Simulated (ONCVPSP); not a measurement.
Building the ONCV potential for Zn (Z = 30) (LDA (Perdew-Wang 92), scalar-relativistic).

| Property | Result |
| --- | --- |
| Element | Zn |
| Generator | ONCVPSP 4.0.1 |
| Type | optimised norm-conserving Vanderbilt (ONCV) |
| Functional | LDA (Perdew-Wang 92) |
| Relativity | scalar-relativistic |
| Frozen core | [Ar] 3d10 |
| Valence charge | 2 |
| Reference configuration | 4s1 4p1 |
| Partial waves | 4s: rc 1.50 bohr, ncon 4, nbas 9, qcut 5.6 1/bohr, 1 projector; 4p: rc 2.10 bohr, ncon 3, nbas 6, qcut 3.1 1/bohr, 2 projectors, debl 2.4 Ha |
| Local potential | polynomial inside 1.05 bohr (lpopt 5, dvloc0 0 Ha) |
| Core correction | Teter function, fcfact 3.75, rcfact 1.2 |

All-electron outer shells of the reference configuration (LDA (PZ), scalar-relativistic, ld1.x):

| shell | level (eV) | outermost node (bohr) | outermost maximum (bohr) |
| --- | --- | --- | --- |
| 3p | -85.48 | 0.25 | 0.59 |
| 3d | -12.59 | – | 0.56 |
| 4s | -7.65 | 0.85 | 2.04 |
| 4p | -2.26 | 0.92 | 2.85 |

Q: Does this generation succeed?

A: No. ONCVPSP 4.0.1 stopped with "optimize: ERROR ps0norm > uunorm, code will stop": the continuity conditions at rc already need more norm inside rc than the all-electron wave has, so norm conservation cannot be met. It happened in the s channel.

The ONCVPSP run behind this lasted 0.37 s of wall time on one thread (processor not recorded).
